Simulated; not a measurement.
Neutral livermorium, 116 electrons, occupied as [Rn] 5f14 6d10 7s2 7p4 (a chosen configuration; the ground configuration is not known). All-electron calculation, scalar-relativistic Kohn-Sham, PW91, spin-polarised, spherical densities, point nucleus; open shells are filled with parallel spins first (spin-orbit coupling, left out, can overturn this in heavy ions). Program: a radial shooting solver on a logarithmic mesh with Libxc functionals.

Unscreened Slater integrals over Kohn-Sham orbitals (cm^-1). They are taken over the spin-up orbitals.

integral,value
"F0(7p,7p)",65639
"F2(7p,7p)",35382
"F0(7p,7s)",76946
"G1(7p,7s)",35068
"F0(7p,6d)",81035
"F2(7p,6d)",26755
"G1(7p,6d)",11004
"G3(7p,6d)",8951.4
"F0(7s,7s)",101590
"F0(7s,6d)",114570
"G2(7s,6d)",38869
"F0(6d,6d)",140290
"F2(6d,6d)",75334
"F4(6d,6d)",51014

Derived for the open shells (J is the average intra-shell exchange parameter used in DFT+U). 7p: J = F2/5 = 7076 cm^-1.

Timing: the run behind this took 0.6 s of wall time on one thread (processor not recorded).
